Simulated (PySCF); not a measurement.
Vertical excitations of a molecule C₃H₆OSi from TDA-PBE/def2-SVPD run with PySCF, as energy in eV (oscillator strength): 3.07 (0.002), 4.73 (0.058), 4.95 (0.001), 5.24 (0.011), 5.89 (0.000), 6.32 (0.155), 6.41 (0.013), 6.45 (0.001), 6.54 (0.027), 6.66 (0.027). Lowest triplet (TDA): 2.40 eV. Coordinates come from a PBE-D3(BJ)/def2-SVP optimisation. The geometry has at least one imaginary mode, so it is a saddle point at that level. Other conformers were not sampled.

### Question
Which molecule gave these data?
(A) C#CCO[SiH3]
(B) O=C1CC[SiH2]1
(C) O[Si@@H]1C=CC1
(D) C#C[Si@@H](C)O

### Answer
B, O=C1CC[SiH2]1
